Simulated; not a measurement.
Values are calculated unless marked as measured or tabulated.
Excited configurations of the dubnium ion Db3+: one electron is placed in a higher orbital outside [Rn] 5f14 6d1. The ground configuration is [Rn] 5f14 6d2. Level of theory: scalar-relativistic Kohn-Sham, PBE, spin-polarised, spherical densities, finite nucleus; open shells are filled with parallel spins first (spin-orbit coupling, left out, can overturn this in heavy ions); Fermi nuclear charge, rms radius 5.96 fm (estimated from 0.836 A^(1/3) + 0.57 fm) (a radial shooting solver on a logarithmic mesh with Libxc functionals). Excitation = E - E(ground); binding = E(ion) - E, where the ion is the core of charge +4; n* = 4/sqrt(2 binding) in atomic units, and the quantum defect is n - n*.

[
 {"outer orbital": "6f", "excitation (eV)": "18.591", "binding (eV)": "14.587", "n*": "3.863", "<r> (bohr)": "4.130"},
 {"outer orbital": "7s", "excitation (eV)": "-0.906", "binding (eV)": "34.084", "n*": "2.527", "<r> (bohr)": "2.599"},
 {"outer orbital": "7p", "excitation (eV)": "8.675", "binding (eV)": "24.504", "n*": "2.981", "<r> (bohr)": "3.309"},
 {"outer orbital": "7d", "excitation (eV)": "17.156", "binding (eV)": "16.022", "n*": "3.686", "<r> (bohr)": "4.623"},
 {"outer orbital": "7f", "excitation (eV)": "23.586", "binding (eV)": "9.592", "n*": "4.764", "<r> (bohr)": "7.302"}
]

The Delta-SCF ionisation energy is 33.178 eV (NIST Atomic Spectra Database: 33 eV, theoretical). Self-interaction in the functional shifts the binding energies and quantum defects, so they are the method's values and not measured ones. Open shells are spherical and high-spin; term and fine-structure splittings are not resolved. Spin-orbit splitting is averaged out at the scalar-relativistic level. A negative excitation energy means that this level of theory puts the configuration below the NIST ground configuration.

Time and hardware: 7 timed runs behind this took 0.34 to 0.4 s of wall time each (median 0.35 s), on one thread (processor not recorded).
